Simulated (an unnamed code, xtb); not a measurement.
System: I₂ (charge -1, doublet). SMILES: I[I-]

Atoms: I1, I2. Bonds: I1-I2.

Optimised bond lengths (Å) and angles (degrees) at several levels: GFN1-xTB with xtb; SVWN5/def2-TZVP with the unnamed code; PBE/def2-TZVP with the unnamed code; wB97X-V/def2-TZVP with the unnamed code; MP2/def2-TZVP with the unnamed code.

```
coordinate  GFN1-xTB  SVWN5/def2-TZVP  PBE/def2-TZVP  wB97X-V/def2-TZVP  MP2/def2-TZVP
----------  --------  ---------------  -------------  -----------------  -------------
I1-I2          3.139            3.192     (withheld)              3.214          3.223
```

Task: Some entries are withheld; supply them.

Result: 
- I1-I2, PBE/def2-TZVP: 3.302
